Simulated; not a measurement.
Consider the redistribution: `[SiH3]/N=C\[SeH]` + `CO[SiH](C)O` → `C[SiH](O)O[SiH3]` + `C/N=C/[SeH]`.

Computed with an electronic-structure code on PBE0-D4/def2-TZVP structures; ΔE is electronic, products minus reactants. CCSD(T)/CBS adds triple-zeta CCSD(T) − MP2 to the extrapolated MP2 energy (def2 sets, frozen cores). Double bonds are as drawn, so ΔE can hold a change between cis and trans. Functionals use def2-TZVPP. For Se outer-core shells are correlated without core-valence functions, which leaves a few kJ/mol of doubt a bond. Scalar relativity is left out up to krypton. Each species was taken in one conformer, which may not be the lowest.

`[SiH3]/N=C\[SeH]`:

Cartesian coordinates in Å:
```
Si -0.273 -0.626 -1.450
N 0.356 0.683 -0.507
C 0.415 0.869 0.724
Se -0.218 -0.321 2.116
H -1.326 -0.075 -2.336
H 0.842 -1.168 -2.264
H -0.853 -1.724 -0.622
H 0.857 1.776 1.148
H 0.201 0.586 3.191
```

`CO[SiH](C)O`:

Cartesian coordinates in Å:
```
C 1.024 1.833 -0.468
O 0.903 0.546 0.083
Si -0.505 -0.294 0.125
C -0.147 -1.887 0.984
O -1.074 -0.639 -1.383
H 1.995 2.244 -0.183
H 0.970 1.804 -1.562
H 0.243 2.509 -0.096
H -1.526 0.553 0.812
H 0.566 -2.475 0.402
H 0.283 -1.707 1.971
H -1.059 -2.476 1.102
H -1.672 -0.011 -1.788
```

`C[SiH](O)O[SiH3]`:

Z-matrix (Å, degrees):
```
C
Si 1 1.849
H 1 1.093 2 110.7
H 1 1.092 2 110.6 3 -119.7
H 1 1.092 2 110.8 3 120.1
O 2 1.644 1 106.3 3 58.6
O 2 1.637 1 111.1 3 -62.4
H 2 1.485 1 113.0 3 179.6
H 6 0.958 2 117.9 1 172.0
Si 7 1.634 2 144.7 1 61.2
H 10 1.486 7 110.2 2 81.9
H 10 1.488 7 110.7 2 -38.6
H 10 1.484 7 108.4 2 -158.5
```

`C/N=C/[SeH]`:

```xyz
9

C     0.616    0.147   -1.377
N     0.331    0.701   -0.079
C    -0.300   -0.005    0.740
Se   -0.706    0.672    2.470
H     0.233   -0.875   -1.513
H     0.183    0.792   -2.146
H     1.698    0.143   -1.536
H    -0.656   -1.025    0.542
H    -1.399   -0.550    2.897
```

| level | ΔE (kcal/mol) |
| --- | --- |
| ωB97X-V | -23.8 |
| MP2/CBS(def2) | -24.7 |

Q: What does CCSD(T)/CBS give? (An estimate is asked.)

A: Computed: -24.2 kcal/mol. The listed levels differ from it by 0.4, -0.5 kcal/mol.

Largest T1 diagnostic among the species: 0.013.

In def2-TZVPP, CCSD(T) changes the Hartree–Fock value by +2.3 kcal/mol (the triples alone add +0.8 kcal/mol) and MP2 changes it by +1.8 kcal/mol. From PBE to PBE0 (25 % exact exchange), in def2-TZVPP and without D4, ΔE moves by −1.9 kcal/mol.

CCSD(T)/CBS has its own doubt, a few kJ/mol and more with outer-core shells, so smaller differences from it don't rank the levels.

Wall times of runs on species here (9 to 13 atoms): PBE0-D4/def2-TZVPP single point (4 runs), 2.1 to 13 s each on 2 to 4 threads, plus one NVIDIA H100 GPU for 2 of the runs; wB97X-V/def2-TZVPP single point (4 runs), 4.6 to 12 s each on 2 to 4 threads, plus one NVIDIA H100 GPU for 2 of the runs; CCSD(T)/def2-TZVPP single point (4 runs), 6.5 s to 2.2 min each on 2 to 4 threads, plus one NVIDIA H100 GPU for 2 of the runs; PBE0-D4/def2-TZVP relaxation (4 runs), 19 to 92 s each on 2 to 4 threads, plus one NVIDIA H100 GPU for 2 of the runs. They ran on various AMD EPYC and Arm Neoverse processors. The hosts and some GPUs were shared, so the times are rough. The program was a development build.
